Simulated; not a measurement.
`O=C1OC1[SiH3]` + `C[O][AlH][SH]` → `C[O][AlH][S][SiH3]` + `O=C1CO1`  (ligand exchange at the Si–C bond)

Calculated with an electronic-structure code (gas phase, PBE0-D4/def2-TZVP geometries, no zero-point term in ΔE). CCSD(T)/CBS is the MP2 limit (def2-TZVPP, def2-QZVPP) plus CCSD(T) − MP2 in def2-TZVPP, frozen cores. One conformer a species, not always the lowest.

```json
{"species": "`O=C1OC1[SiH3]`", "MP2/def2-TZVPP energy (Eh)": "-517.66730"}
{"species": "`C[O][AlH][SH]`", "MP2/def2-TZVPP energy (Eh)": "-755.91651"}
{"species": "`C[O][AlH][S][SiH3]`", "MP2/def2-TZVPP energy (Eh)": "-1046.17094"}
{"species": "`O=C1CO1`", "MP2/def2-TZVPP energy (Eh)": "-227.43881"}
```

Q: Work out ΔE.

A: ΔE = (-1046.17094) + (-227.43881) − (-517.66730) − (-755.91651) = -0.02594 Eh = -0.71 eV. CCSD(T)/CBS gives -0.68 eV.

Largest T1 diagnostic among the species: 0.017.

From PBE to PBE0 (25 % exact exchange), in def2-TZVPP and without D4, ΔE moves by −0.05 eV. The D4 term adds −0.06 eV with B3LYP and −0.03 eV with PBE0; it sums over pairs of atoms, weighted by their polarisabilities, and B3LYP, whose exchange is more repulsive, gets the larger term.

B3LYP here is the variant with VWN-RPA as its local correlation; programs differ in this.

Wall times of runs on species here (6 to 12 atoms): PBE0-D4/def2-TZVPP single point (4 runs), 1.1 to 4.3 s each; CCSD(T)/def2-TZVPP single point (4 runs), 13 s to 3.3 min each. They ran on 2 to 4 threads of Arm Neoverse V1 or Intel Xeon at 2.6 GHz (where recorded). Some hosts were shared with other jobs. The program was a development build.
